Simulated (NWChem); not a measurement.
System: BH2SClF2; SMILES of its parts FB(F)Cl.S

```xyz
7

B      0.6128     0.6369    -0.0120
F      1.2954     0.4159    -1.1140
F      1.1727     0.3696     1.1512
Cl    -0.8655     1.5838    -0.0666
S     -0.6192    -1.9398    -0.0753
H      0.4672    -2.6018     0.3767
H     -1.1283    -1.8092     1.1679
```
Atoms are numbered in this order, from 1.

All runs: NWChem. Pople sets run with spherical d functions. Geometry: optimised at PBE0/def2-SVP. Level: PBE0/6-31+G*; rows give the wavelength of the field.

Question: Order these by “anisotropy (bohr³)”, lowest first: 1065 nm; 400 nm; 589 nm.

Answer: 1065 nm (12.1), 589 nm (12.8), 400 nm (14.5)
